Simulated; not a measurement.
Results of a calculation; reference values are marked as such.
All-electron atom: Bh3+ in [Rn] 5f14 6d3.5 7p0.5 (fractional occupations, a model configuration). Code: a radial shooting solver on a logarithmic mesh with Libxc functionals. Model: Dirac Kohn-Sham, exchange-only LDA, spin-unpolarised, spherical densities, finite nucleus; open shells are shared between the two j in proportion to 2j + 1; Fermi nuclear charge, rms radius 5.97 fm (estimated from 0.836 A^(1/3) + 0.57 fm).

X-ray form factor f0, the Fourier transform of the density (f0(0) = 104):

| sin(theta)/lambda (1/angstrom) | f0 (electrons) |
|---|---|
| 0.05 | 102.991 |
| 0.1 | 100.221 |
| 0.15 | 96.261 |
| 0.2 | 91.678 |
| 0.25 | 86.873 |
| 0.3 | 82.102 |
| 0.4 | 73.214 |
| 0.5 | 65.566 |
| 0.6 | 59.168 |
| 0.8 | 49.367 |
| 1 | 42.340 |
| 1.25 | 35.908 |
| 1.5 | 30.912 |
| 2 | 23.083 |

Timing: the calculation behind this took 0.31 s on one thread (processor not recorded).
